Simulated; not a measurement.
Results of a calculation; reference values are marked as such.
All-electron atom: Ac4+ in [Hg] 6p5 (the NIST ground configuration).

Code: a radial shooting solver on a logarithmic mesh with Libxc functionals. Model: scalar-relativistic Kohn-Sham, r2SCAN, spin-unpolarised, spherical densities, finite nucleus; meta-GGA in the generalised Kohn-Sham scheme; Fermi nuclear charge, rms radius 5.6697 fm.

Energy parts (Ry):
| part | energy |
|---|---|
| total | -51383.1318 |
| kinetic | 59587.7871 |
| electron-nucleus | -129127.3342 |
| Hartree | 19044.7132 |
| exchange-correlation | -888.2978 |

Orbitals (lengths in bohr, moments of r in powers of bohr; <r^-3> diverges for s and p1/2; r(max) is where P^2 peaks):
| orbital | occ. | eigenvalue (Ry) | <r^2> | <r^-3> | r(max) | <r^4> |
|---|---|---|---|---|---|---|
| 1s | 2 | -7875.332 | 0.0002873 | - | 0.008616 | 2.336e-07 |
| 2s | 2 | -1458.604 | 0.004310 | - | 0.05078 | 0.00003249 |
| 2p | 6 | -1225.706 | 0.003792 | 41320 | 0.04302 | 0.00002868 |
| 3s | 2 | -366.7279 | 0.02757 | - | 0.1434 | 0.001147 |
| 3p | 6 | -301.2510 | 0.02924 | 9917 | 0.1454 | 0.001339 |
| 3d | 10 | -241.2521 | 0.02433 | 1131 | 0.1188 | 0.001034 |
| 4s | 2 | -93.68752 | 0.1286 | - | 0.3203 | 0.02366 |
| 4p | 6 | -72.18772 | 0.1488 | 2555 | 0.3406 | 0.03239 |
| 4d | 10 | -49.39730 | 0.1637 | 263.9 | 0.3444 | 0.04151 |
| 4f | 14 | -24.92086 | 0.1688 | 57.59 | 0.3027 | 0.05193 |
| 5s | 2 | -22.18777 | 0.5725 | - | 0.6749 | 0.4612 |
| 5p | 6 | -15.70606 | 0.7266 | 567.2 | 0.7482 | 0.7584 |
| 5d | 10 | -8.56417 | 1.043 | 46.75 | 0.8551 | 1.664 |
| 6s | 2 | -5.51171 | 2.770 | - | 1.458 | 10.83 |
| 6p | 5 | -3.88873 | 3.887 | 100.7 | 1.713 | 21.45 |

The highest occupied level is 6p at -52.909 eV. For comparison, the ionisation energy in NIST's Atomic Spectra Database is 55 eV (theoretical). In exact Kohn-Sham theory the highest level is minus the ionisation energy, but local and semilocal functionals leave it too shallow, through self-interaction and a potential that decays too fast; potentials with the right tail come closer. The electron density at the nucleus is 5.308e+06 e/bohr^3 (large components only).

Beside tabulated values, note that spin-unpolarised runs miss the spin-polarisation part of the exchange energy of open shells, and scalar-relativistic runs lack spin-orbit coupling.

Cost: the calculation behind this took 0.14 s (wall time) on one thread (processor not recorded).
